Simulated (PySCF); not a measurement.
Vertical excitation energies

Compound: C3H3FN2S.
Geometry (GFN2-xTB, Å), atoms numbered from 1 in this order:
```xyz
10
C3H3FN2S angstrom
F     -2.1695    0.8489   -0.6970
C     -1.6020   -0.0246    0.1990
C     -0.1375   -0.1575   -0.0644
N      0.7498    0.7027    0.4805
C      1.9398    0.3964    0.0926
S      1.9453   -0.9817   -0.9554
N      0.3308   -1.1022   -0.8385
H     -2.1017   -0.9882    0.0682
H     -1.7718    0.3879    1.1976
H      2.8258    0.9229    0.3812
```

Level of theory: TDDFT PBE0/def2-SVPD, vertical, gas phase, core orbitals frozen in the response (PySCF).

Q: Predict the UV-vis stick spectrum at this level.

A: 

```csv
state,E (eV),ν̃ (cm⁻¹),f,|μ| (D),"main configurations (H = HOMO, L = LUMO)"
S1,5.12,41290,0.0008,0.21,H-1→L (99%)
S2,5.91,47630,0.084,1.94,"H→L (78%), H-2→L (10%)"
S3,5.93,47850,0.012,0.74,"H-2→L (84%), H→L (9%)"
S4,6.34,51140,0.0004,0.14,H→L+1 (94%)
S5,6.69,53920,0.017,0.81,"H-3→L (75%), H→L+2 (12%)"
S6,6.80,54860,0.0031,0.34,"H-1→L+2 (75%), H-1→L+1 (18%)"
```

Triplets (Tamm–Dancoff): T1 4.04 eV, H→L (91%); T2 4.69 eV, H-1→L (90%).

The lowest singlet lies at 5.12 eV (242 nm, ultraviolet) and is very weak; its leading configuration is HOMO-1→LUMO (99%). The most intense listed level is S2 at 5.91 eV (210 nm, f = 0.084), 0.79 eV above S1. Löwdin shares by element: HOMO sulfur 36%, carbon 36% or more, nitrogen 16% or more; LUMO nitrogen 32%, sulfur 25%, carbon 24% or more (atoms not listed hold the other 19%). The oscillator strengths of these states sum to 0.118; summed over the whole spectrum of an exact calculation they would give the number of electrons, 60 (Thomas–Reiche–Kuhn). The listed states span 1.68 eV, and the widest gap between neighbours is 0.79 eV (S1 to S2). Of the 6 states listed, 3 reach f = 0.01 and 1 stays under 0.0005. Singlets were solved by full linear response, triplets in the Tamm–Dancoff approximation.

One conformer stands for the species.

The TDDFT PBE0/def2-SVPD run behind this (10 atoms in its input) needed 13 s (wall time) on one thread of Intel Xeon 6975P-C, with a peak memory of 0.68 GiB. The host was shared with other jobs.
